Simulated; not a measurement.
Correlation energies of C2H7ClSi2 (`C=C[SiH]([SiH3])Cl`) by basis set

Z-matrix (Å, degrees):
```
Si
C 1 1.852
Cl 1 2.071 2 109.7
Si 1 2.340 2 112.4 3 -118.6
H 1 1.487 2 108.3 3 117.3
C 2 1.331 1 122.0 3 -122.8
H 2 1.088 1 119.1 3 59.2
H 4 1.487 1 110.2 2 176.6
H 4 1.487 1 109.4 2 56.6
H 4 1.488 1 110.0 2 -63.0
H 6 1.087 2 121.7 1 2.3
H 6 1.086 2 122.2 1 -177.8
```

The species carries charge 0 and has multiplicity 1. The geometry is a stationary point of PBE0-D4/def2-TZVP. It is one conformer, not always the lowest. Frozen core, restricted reference. CBS rows extrapolate triple and quadruple zeta; past MP2 they add the triple-zeta difference.

```tsv
basis	HF (Eh)	MP2 corr.
def2-SVP	-1116.81895	-0.59348
def2-TZVPP	-1117.27245	-0.75821
def2-QZVPP	-1117.30660	-0.81732
```

(1) Estimate the CCSD correlation energy and the (T) correction in each basis where they were run (hartree).

## Answers

(1) 
```csv
basis,CCSD corr.,(T)
def2-SVP,-0.66485,-0.02036
def2-TZVPP,-0.82785,-0.03544
CBS(def2),-0.93074,as TZ
```

Wall-clock times of runs on this molecule (12 atoms): PBE0-D4/def2-SVP single point, 0.95 s; PBE0-D4/def2-TZVP vibrational analysis, 2.4 min. They ran on 4 threads of Intel Xeon Platinum 8581C. The hosts were shared, so the times are rough. The program was a development build.
